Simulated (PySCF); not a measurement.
A series of related molecules.

All values: PBE0/pcSseg-1 (PySCF) at GFN2-xTB geometries, gas phase, one conformer each.

Question: Rank by the lowest Hirshfeld charge on any atom, lowest value first.
A. `COC/P=P/CCP`
B. `FC(F)(F)C/P=P/CCP`
C. `CN(C)/P=P/CCP`
D. `OCCC/P=P/CCP`

Answer: D (-0.231 e), B (-0.146 e), A (-0.133 e), C (-0.118 e).

Question: Rank by the lowest IAO charge on any atom, lowest value first.
A. `FC(F)(F)C/P=P/CCP`
B. `CN(C)/P=P/CCP`
C. `COCC/P=P/CCP`
D. `CSC/P=P/CCP`

Answer: D (-0.536 e), A (-0.482 e), C (-0.453 e), B (-0.427 e).

Question: Rank by HOMO energy, highest first.
A. `CSC/P=P/CCP`
B. `PCC/P=P/c1cccs1`
C. `COC/P=P/CCP`
D. `CN(C)/P=P/CCP`
E. `FC(F)(F)C/P=P/CCP`
F. `C(OC)/P=P/C(C)(C)C`

Answer: D (-5.95 eV), A (-6.16 eV), C (-6.32 eV), B (-6.45 eV), F (-6.61 eV), E (-7.07 eV).

All values together:

```
           SMILES                           change   formula  μ (D)  HOMO (eV)  LUMO (eV)  lowest IAO charge (e)  highest IAO charge (e)  lowest Hirshfeld charge (e)  highest Hirshfeld charge (e)
      COC/P=P/CCP                           parent  C4H11OP3   1.34      -6.32      -2.37             -0.436 (C)              +0.213 (P)                   -0.133 (O)                    +0.088 (P)
      CSC/P=P/CCP      CH2OCH3 replaced by CH2SCH3  C4H11P3S   2.02      -6.16      -2.45             -0.536 (C)              +0.215 (P)                   -0.131 (C)                    +0.092 (P)
     OCCC/P=P/CCP       CH2OCH3 replaced by C3H6OH  C5H13OP3   0.76      -6.93      -2.78             -0.544 (O)              +0.346 (H)                   -0.231 (O)                    +0.164 (H)
FC(F)(F)C/P=P/CCP       CH2OCH3 replaced by CH2CF3  C4H8F3P3   2.38      -7.07      -2.84             -0.482 (C)              +0.808 (C)                   -0.146 (C)                    +0.252 (C)
 COC/P=P/C(C)(C)C          C2H4PH2 replaced by tBu  C6H14OP2   1.42      -6.61      -2.19             -0.416 (C)            +0.162 (P/H)                   -0.130 (C)                    +0.071 (P)
   C=C(C)/P=P/CCP  CH2OCH3 replaced by isopropenyl   C5H11P3   1.24      -6.26      -2.46             -0.433 (C)              +0.208 (P)                   -0.122 (C)                    +0.090 (P)
    CN(C)/P=P/CCP         CH2OCH3 replaced by NMe2  C4H12NP3   2.66      -5.95      -1.63             -0.427 (C)              +0.261 (P)                   -0.118 (C)                    +0.093 (P)
  PCC/P=P/c1cccs1    CH2OCH3 replaced by 2-thienyl   C6H9P3S   1.79      -6.45      -2.84             -0.424 (C)              +0.358 (S)                   -0.119 (C)                    +0.112 (S)
     COCC/P=P/CCP     CH2OCH3 replaced by C2H4OCH3  C5H13OP3   1.80      -6.34      -2.47             -0.453 (C)              +0.210 (P)                   -0.146 (O)                    +0.085 (P)
```

Conformers: `[CH3:1][O:2][CH2:3]/[P:4]=[P:5]/[CH2:6][CH2:7][PH2:8]` with C1–O2–C3–P4 81°, O2–C3–P4–P5 23°, P4–P5–C6–C7 -97°, P5–C6–C7–P8 -28°, C6–C7–P8–H -68° and -161°; `[CH3:1][S:2][CH2:3]/[P:4]=[P:5]/[CH2:6][CH2:7][PH2:8]` with C1–S2–C3–P4 68°, S2–C3–P4–P5 26°, P4–P5–C6–C7 -130°, P5–C6–C7–P8 36°, C6–C7–P8–H 163° and 70°; `[OH:1][CH2:2][CH2:3][CH2:4]/[P:5]=[P:6]/[CH2:7][CH2:8][PH2:9]` with H–O1–C2–C3 57°, O1–C2–C3–C4 179°, C2–C3–C4–P5 59°, C3–C4–P5–P6 60°, P5–P6–C7–C8 -73°; `[F:1][C:2]([F:3])([F:4])[CH2:5]/[P:6]=[P:7]/[CH2:8][CH2:9][PH2:10]` with C2–C5–P6–P7 -95°, P6–P7–C8–C9 1°, P7–C8–C9–P10 180°, C8–C9–P10–H -46° and 46°; `[CH3:1][O:2][CH2:3]/[P:4]=[P:5]/[C:6]([CH3:7])([CH3:8])[CH3:9]` with C1–O2–C3–P4 -179°, O2–C3–P4–P5 -4°; `[CH2:1]=[C:2]([CH3:3])/[P:4]=[P:5]/[CH2:6][CH2:7][PH2:8]` with C1–C2–P4–P5 45°, P4–P5–C6–C7 96°, P5–C6–C7–P8 29°, C6–C7–P8–H 161° and 68°; `[CH3:1][N:2]([CH3:3])/[P:4]=[P:5]/[CH2:6][CH2:7][PH2:8]` with C1–N2–P4–P5 -1°, P4–P5–C6–C7 -5°, P5–C6–C7–P8 -178°, C6–C7–P8–H -46° and 46°; `[PH2:1][CH2:2][CH2:3]/[P:4]=[P:5]/[c:6]1[cH:7][cH:8][cH:9][s:10]1` with H–P1–C2–C3 -46° and 46°, P1–C2–C3–P4 -178°, C2–C3–P4–P5 -84°, P4–P5–C6–C7 -12°; `[CH3:1][O:2][CH2:3][CH2:4]/[P:5]=[P:6]/[CH2:7][CH2:8][PH2:9]` with C1–O2–C3–C4 -73°, O2–C3–C4–P5 -176°, C3–C4–P5–P6 83°, P5–P6–C7–C8 -98°, P6–C7–C8–P9 -29°.

Give the shifts from the parent, `COC/P=P/CCP`.

| SMILES | change in μ (D) | change in HOMO (eV) | change in LUMO (eV) |
| --- | --- | --- | --- |
| CSC/P=P/CCP | +0.68 | +0.16 | -0.08 |
| OCCC/P=P/CCP | -0.58 | -0.61 | -0.41 |
| FC(F)(F)C/P=P/CCP | +1.04 | -0.75 | -0.47 |
| COC/P=P/C(C)(C)C | +0.08 | -0.29 | +0.18 |
| C=C(C)/P=P/CCP | -0.10 | +0.06 | -0.09 |
| CN(C)/P=P/CCP | +1.32 | +0.37 | +0.74 |
| PCC/P=P/c1cccs1 | +0.45 | -0.13 | -0.47 |
| COCC/P=P/CCP | +0.46 | -0.02 | -0.10 |

Time and hardware: 9 timed runs behind this (PBE0/pcSseg-1 NMR shielding; inputs of 18 to 23 atoms) took 47 s to 2.7 min of wall time each (median 61 s), on one thread of Arm Neoverse V1 or Arm Neoverse V2 (where recorded). Some hosts were shared with other jobs.
